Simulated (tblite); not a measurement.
Method: GFN2-xTB as coded in tblite; computed harmonic values from a numerical Hessian at the method's own geometry, unscaled. The method is semi-empirical: single wavenumbers can be off by several per cent or more. Modes of hydrogen on silicon and sulfur can be 10 to 20 % off. One conformer each. Thermal functions are those of the rigid rotor and harmonic oscillator, without mixing of conformers.

Question: Order these by their heat capacity Cp at 298.15 K, highest first (J/(mol K)).
A. `[C@@H]1(F)C[C@H]([Si@H](S)C1)[SiH3]`
B. `C1[C@@H](C[SiH2][C@H]1C(F)F)C=O`
C. `FC1=C(F)CCC=C1`
D. `C=C/C=C/C=C(F)F`
E. `C[C@H]1C(F)=C/C1=C/F`

Answer: A (183.3), B (176.1), D (132.2), E (126.1), C (118.7).

```tsv
SMILES	atoms	mass (u)	symmetry number	modes under 300 cm⁻¹	ZPE (kJ/mol)	S translation (J/(mol K))	S rotation	S vibration	S	Cp
F[C@@H]1C[C@@H]([SiH3])[Si@H](S)C1	19	166.01	1	8	351.8	172.6	126.9	139.7	439.2	183.3
O=C[C@@H]1C[SiH2][C@@H](C(F)F)C1	20	164.05	1	7	387.8	172.5	125.9	126.5	424.9	176.1
C=C/C=C/C=C(F)F	14	116.04	1	5	262.8	168.1	120.6	90.7	379.4	132.2
C[C@H]1C(F)=C/C1=C/F	14	116.04	1	5	268.0	168.1	118.8	78.0	364.9	126.1
FC1=C(F)CCC=C1	14	116.04	1	4	272.3	168.1	117.5	60.8	346.4	118.7
```

Entropies and Cp are for 298.15 K and 1 bar.

Run times: 5 timed runs behind this (GFN2-xTB harmonic vibrations; inputs of 14 to 20 atoms) needed 0.28 to 0.96 s of wall time each (median 0.61 s), on one thread of various Arm Neoverse processors. The hosts were shared with other jobs, which can slow a run.
